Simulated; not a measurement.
Consider the substitution at a C–Al bond: `[CH3][AlH][CH2][SiH2]F` + H₂S → `F[SiH2]CS` + `[CH3][AlH2]`.

Isolated molecules relaxed with PBE0-D4/def2-TZVP; ΔE leaves out vibrations. CCSD(T)/CBS adds triple-zeta CCSD(T) − MP2 to the extrapolated MP2 energy (def2 sets, frozen cores). This one scheme is used for every species. Functionals use def2-TZVPP. B3LYP here is the variant with VWN-RPA as its local correlation; programs differ in this. Each species was taken in one conformer, which may not be the lowest.

`[CH3][AlH][CH2][SiH2]F`:

Z-matrix (Å, degrees):
```
C
Al 1 1.948
H 1 1.096 2 110.2
H 1 1.095 2 111.4 3 117.5
H 1 1.093 2 113.2 3 -120.4
C 2 1.960 1 120.7 3 115.0
H 2 1.590 1 120.8 3 -65.1
Si 6 1.838 2 116.0 1 -77.9
H 6 1.096 2 108.7 1 159.2
H 6 1.098 2 107.2 1 42.2
F 8 1.605 6 111.8 2 178.8
H 8 1.486 6 111.3 2 -62.1
H 8 1.486 6 111.0 2 59.9
```

H₂S:

```xyz
3

S    -0.013    0.239   -0.571
H     0.568   -0.841   -0.029
H    -0.555    0.603    0.601
```

`F[SiH2]CS`:

```xyz
9

F    -0.248    1.610   -1.091
Si   -0.606    0.838    0.269
C     0.532   -0.630    0.412
S     0.408   -1.695   -1.052
H    -0.399    1.798    1.383
H    -2.018    0.399    0.193
H     0.203   -1.247    1.255
H     1.568   -0.344    0.604
H     0.559   -0.729   -1.973
```

`[CH3][AlH2]`:

```xyz
7

C    -0.453   -0.064   -0.769
Al    0.556    0.055    0.896
H    -0.814   -1.076   -0.970
H    -1.339    0.580   -0.708
H     0.123    0.277   -1.633
H     0.254   -0.940    2.099
H     1.674    1.169    1.086
```

**Question.** Is it downhill or uphill in electronic energy at CCSD(T)/CBS, and by how much? (An estimate is asked.)

**Answer.** Computed: Uphill: ΔE = +80.2 kJ/mol.

**Question.** What do these levels give: PBE-D4, B3LYP-D4, ωB97M-V, B2PLYP, PBE, r2SCAN, PBE0, B3LYP, CCSD(T)/def2-TZVPP, HF/CBS(def2), MP2/CBS(def2), CCSD/CBS(def2)? (Best estimate.)

**Answer.** The calculation gave: PBE-D4 76.8, B3LYP-D4 76.0, ωB97M-V 79.3, B2PLYP 78.1, PBE 76.8, r2SCAN 81.6, PBE0 78.1, B3LYP 76.5, CCSD(T)/def2-TZVPP 81.0, HF/CBS(def2) 72.4, MP2/CBS(def2) 81.2, CCSD/CBS(def2) 80.0 kJ/mol.

Largest T1 diagnostic among the species: 0.011.

In def2-TZVPP, CCSD(T) changes the Hartree–Fock value by +8.9 kJ/mol (the triples alone add +0.2 kJ/mol) and MP2 changes it by +9.9 kJ/mol.

Wall times of runs on species here (3 to 13 atoms): PBE-D4/def2-TZVPP single point (4 runs), 0.2 to 3.3 s each on 2 to 4 threads; PBE0-D4/def2-TZVPP single point (4 runs), 0.25 to 4.2 s each on 2 to 4 threads; B97M-V/def2-TZVPP single point (3 runs), 0.55 to 8.5 s each on 2 threads; wB97M-V/def2-TZVPP single point (4 runs), 0.7 to 17 s each on 2 to 4 threads; PBE0-D4/def2-TZVP vibrational analysis (3 runs), 2.9 s to 1.8 min each on 2 threads; CCSD(T)/def2-TZVPP single point (4 runs), 0.3 s to 4.6 min each on 2 to 4 threads. They ran on AMD EPYC 7B13 or Arm Neoverse V1 (where recorded). Some hosts were shared, so the times are rough. The program was a development build.
